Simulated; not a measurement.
Mean bond length (Å) of eight compounds of closed-shell metals: PBE-D3(BJ) beside PBE0-D3(BJ), computed with an electronic-structure code for isolated molecules in the bases named; differences from unrounded values. The eight are the first of their class met in an unordered collection, after screening for sound electronic states; none was chosen by its value. Each level has its own optimised geometry.

```csv
molecule,basis,PBE0-D3(BJ),PBE-D3(BJ),difference
"CH4AlFOS, SMILES [O](C)[Al]([SH])[F]",def2-SVP,1.444,1.457,0.013
"CH₅GaO₂, SMILES C[O][GaH][OH]",def2-SVP,1.348,1.361,0.013
"Ga(F)(Br)(OH) (BrFGaHO), SMILES [OH][Ga]([F])[Br]",def2-SVP,1.680,1.699,0.019
"Al(GeH3)(OH)2 (AlGeH5O2), SMILES [OH][Al]([OH])[GeH3]",def2-SVP,1.548,1.561,0.013
"Ga(F)2(NHMe) (CH₄F₂GaN), SMILES [NH](C)[Ga]([F])[F]",def2-SVP,1.380,1.392,0.012
"CH₆AlFGe, SMILES [GeH3][Al]([F])[CH3]",def2-SVP,1.558,1.569,0.010
"Al(H)(Me)(SMe) (C2H7AlS), SMILES C[S][AlH][CH3]",def2-SVP,1.415,1.425,0.010
"Ga(Br)(OH)2 (BrGaH₂O₂), SMILES [OH][Ga]([OH])[Br]",def2-SVP,1.547,1.565,0.018
```

PBE-D3(BJ) lies below PBE0-D3(BJ) in 0 and above it in 8 of the eight; the mean signed difference is 0.013 and the largest 0.019 Å.
